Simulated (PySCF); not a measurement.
## Removal energies of Ac⁷⁹⁺ from EOM-IP-GCCSD

Reference: closed-shell Ac⁷⁹⁺, [Ne]; one electron is removed. Calculated with PySCF 2.14, two-component X2C-1e with screened spin-orbit coupling, an even-tempered Gaussian basis (16 s from 18 bohr⁻², ratio 2.6; 14 p from 23 bohr⁻², ratio 2.6; 6 d from 24 bohr⁻², ratio 2.8; 3 f from 490 bohr⁻², ratio 2.8); frozen 1s2; the 50 highest virtual spinors dropped; of the others 52 kept and the rest restored at second order. No Breit or QED terms. Binding energies in eV.

```tsv
level	Koopmans	second order	EOM-CCSD
2s1/2	27512.9	27508.9	27509.0
2p1/2	26867.8	26864.3	26864.4
2p3/2	23512.0	23510.3	23510.3
```

For comparison, the ionisation energy of Ac⁷⁹⁺ is 23480 ± 140 eV (theoretical estimate listed by NIST; NIST Atomic Spectra Database, ionization energies).
